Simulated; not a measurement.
Reactions of `CN([SiH2]F)[SiH2]Cl`.

Isolated molecules relaxed with PBE0-D4/def2-TZVP; ΔE leaves out vibrations. CCSD(T)/CBS adds triple-zeta CCSD(T) − MP2 to the extrapolated MP2 energy (def2 sets, frozen cores). This one scheme is used for every species. DFT in def2-TZVPP. For Ge outer-core shells are correlated without core-valence functions, which leaves a few kJ/mol of doubt a bond. Scalar relativity is left out up to krypton. One conformer a species, not always the lowest.

| reaction | ωB97M-V (kJ/mol) | CCSD(T)/CBS(def2) (kJ/mol) |
| --- | --- | --- |
| `CN([SiH2]F)[SiH2]Cl` → `CN[SiH2]Cl` + `F[SiH]` | 268 | 278 |
| `CN([SiH2]F)[SiH2]Cl` + `C[SiH](N)Cl` → `C[SiH](Cl)N[SiH2]Cl` + `CN[SiH2]F` | -4 | -3 |
| `CN([SiH2]F)[SiH2]Cl` + CH₃OH → `CO[SiH2]F` + `CN[SiH2]Cl` | -41 | -40 |
| `CN([SiH2]F)[SiH2]Cl` + `CCS` → `CCS[SiH2]Cl` + `CN[SiH2]F` | 3 | 3 |
| `CN([SiH2]F)[SiH2]Cl` + `C[NH][GeH2][Cl]` → `C[N]([SiH2]Cl)[GeH2][Cl]` + `CN[SiH2]F` | -3 | -4 |
| `CN([SiH2]F)[SiH2]Cl` → `CN[SiH2]F` + `[SiH]Cl` | 254 | 263 |
| `CN([SiH2]F)[SiH2]Cl` + HCl → dichlorosilane + `CN[SiH2]F` | -32 | -29 |
| `CN([SiH2]F)[SiH2]Cl` + H₂ → `CN([SiH3])[SiH2]Cl` + H–F | 134 | 130 |
| `CN([SiH2]F)[SiH2]Cl` + orthosilicic acid → `O[Si](O)(O)O[SiH2]F` + `CN[SiH2]Cl` | -53 | -54 |
| `CN([SiH2]F)[SiH2]Cl` + `N=C=O` → `O=C=N[SiH2]F` + `CN[SiH2]Cl` | -28 | -27 |

Largest T1 diagnostic: 0.018, for `N=C=O`.

Wall times of runs on species here: PBE0-D4/def2-TZVP vibrational analysis (17 runs), 0.15 s to 4.1 min each. They ran on 2 to 4 threads of various AMD EPYC and Intel Xeon processors (where recorded), plus one NVIDIA H100 GPU for one of the runs. Some shared hosts and GPUs; development build.
